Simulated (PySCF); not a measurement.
Members of one series of related molecules.

All values: wB97X-D/def2-SVPD (PySCF) at GFN2-xTB geometries, gas phase, one conformer each. Core orbitals are frozen in the response; Δα² is half the sum of the squared differences of the principal polarisabilities.

(1) Rank by HOMO energy, highest first.
A. `C=C1[SiH2]O[Si@@]1(Cl)CC`
B. `C=C1O[SiH2]O[Si@@]1(C)Cl`
C. `C=C1[SiH2]O[Si@H]1Cl`

(2) Rank by dipole moment, highest first.
A. `[CH2:1]=[C:2]1[SiH2:3][O:4][Si@@:5]1([CH3:6])[CH2:7][Cl:8]` with O4–Si5–C7–Cl8 178°
B. `[CH2:1]=[C:2]1[SiH2:3][O:4][CH2:5][Si@:6]1([CH3:7])[Cl:8]` with C1–C2–Si3–O4 175°, C2–Si3–O4–C5 12°, Si3–O4–C5–Si6 -14°, O4–C5–Si6–C7 -113°
C. `C=C1C[Si@](C)(Cl)O[SiH2]1`
D. `C=C1O[SiH2]O[Si@@]1(C)Cl`
E. `C=C1[SiH2]O[Si@@]1(C)Cl`

(3) Rank by polarisability anisotropy Δα, highest first.
A. `C=C1[SiH2]O[Si@@]1(C)Cl`
B. `C=C1CO[Si@@]1(C)Cl`
C. `[CH2:1]=[C:2]1[SiH2:3][O:4][Si@@:5]1([Cl:6])[CH2:7][CH3:8]` with O4–Si5–C7–C8 -177°
D. `C=C1C[Si@](C)(Cl)O[SiH2]1`
E. `[CH2:1]=[C:2]1[SiH2:3][O:4][Si@@:5]1([CH3:6])[CH2:7][Cl:8]` with O4–Si5–C7–Cl8 178°
F. `C=C1O[SiH2]O[Si@@]1(C)Cl`

Answers

(1) B (-8.95 eV), A (-9.41 eV), C (-9.70 eV).

(2) E (2.46 D), C (2.30 D), B (1.81 D), D (1.46 D), A (1.23 D).

(3) D (3.99 Å³), E (3.71 Å³), B (3.15 Å³), C (2.89 Å³), A (2.42 Å³), F (2.00 Å³).

All values together:

```tsv
SMILES	change	formula	μ (D)	HOMO (eV)	LUMO (eV)	α (Å³)	Δα (Å³)	electrons	α per electron (Å³)
C=C1[SiH2]O[Si@@]1(C)Cl	parent	C3H7ClOSi2	2.46	-9.51	0.70	14.56	2.42	78	0.187
C=C1C[SiH2]O[Si@]1(C)Cl	CH2 inserted into a C-Si bond	C4H9ClOSi2	2.28	-9.51	1.12	15.85	2.55	86	0.184
C=C1[SiH2]O[Si@@]1(Cl)CC	CH2 inserted into a Si-C bond	C4H9ClOSi2	2.46	-9.41	0.71	16.21	2.89	86	0.188
C=C1[SiH2]OC[Si@]1(C)Cl	CH2 inserted into a O-Si bond	C4H9ClOSi2	1.81	-9.37	0.52	16.26	2.91	86	0.189
C=C1C[Si@](C)(Cl)O[SiH2]1	CH2 inserted into a Si-C bond	C4H9ClOSi2	2.30	-9.52	1.14	15.91	3.99	86	0.185
C=C1[SiH2]O[Si@H]1Cl	terminal C group replaced by H	C2H5ClOSi2	2.45	-9.70	0.54	12.79	3.32	70	0.183
C=C1CO[Si@@]1(C)Cl	Si replaced by C	C4H7ClOSi	2.31	-9.65	1.12	12.77	3.15	70	0.182
C=C1O[SiH2]O[Si@@]1(C)Cl	O inserted into a C-Si bond	C3H7ClO2Si2	1.46	-8.95	1.52	14.47	2.00	86	0.168
C=C1[SiH2]O[Si@@]1(C)CCl	CH2 inserted into a Si-Cl bond	C4H9ClOSi2	1.23	-9.40	0.83	16.38	3.71	86	0.191
```

Conformers: `[CH2:1]=[C:2]1[CH2:3][SiH2:4][O:5][Si@:6]1([CH3:7])[Cl:8]` with C1–C2–C3–Si4 158°, C2–C3–Si4–O5 15°, C3–Si4–O5–Si6 -5°, Si4–O5–Si6–C7 -126°; `[CH2:1]=[C:2]1[SiH2:3][O:4][Si@@:5]1([Cl:6])[CH2:7][CH3:8]` with O4–Si5–C7–C8 -177°; `[CH2:1]=[C:2]1[SiH2:3][O:4][CH2:5][Si@:6]1([CH3:7])[Cl:8]` with C1–C2–Si3–O4 175°, C2–Si3–O4–C5 12°, Si3–O4–C5–Si6 -14°, O4–C5–Si6–C7 -113°; `[CH2:1]=[C:2]1[SiH2:3][O:4][Si@@:5]1([CH3:6])[CH2:7][Cl:8]` with O4–Si5–C7–Cl8 178°.

Question: Give the shifts from the parent, `C=C1[SiH2]O[Si@@]1(C)Cl`.

Answer: 
| SMILES | change in μ (D) | change in HOMO (eV) | change in LUMO (eV) | change in mean α (Å³) |
| --- | --- | --- | --- | --- |
| C=C1C[SiH2]O[Si@]1(C)Cl | -0.18 | 0.00 | +0.42 | +1.29 |
| C=C1[SiH2]O[Si@@]1(Cl)CC | 0.00 | +0.10 | +0.01 | +1.65 |
| C=C1[SiH2]OC[Si@]1(C)Cl | -0.65 | +0.14 | -0.18 | +1.70 |
| C=C1C[Si@](C)(Cl)O[SiH2]1 | -0.16 | -0.01 | +0.44 | +1.35 |
| C=C1[SiH2]O[Si@H]1Cl | -0.01 | -0.19 | -0.16 | -1.77 |
| C=C1CO[Si@@]1(C)Cl | -0.15 | -0.14 | +0.42 | -1.79 |
| C=C1O[SiH2]O[Si@@]1(C)Cl | -1.00 | +0.56 | +0.82 | -0.09 |
| C=C1[SiH2]O[Si@@]1(C)CCl | -1.23 | +0.11 | +0.13 | +1.82 |

Question: How closely does the mean polarisability follow the number of electrons in this set?

Answer: The correlation coefficient is 0.92; α per electron runs from 0.168 to 0.191 Å³.

Timing: 9 timed runs behind this (TDDFT wB97X-D/def2-SVPD; inputs of 11 to 17 atoms) needed 30 s to 2.9 min of wall time each (median 77 s), on one thread of Intel Xeon or Intel Xeon at 2.5 GHz. The hosts were shared with other jobs.
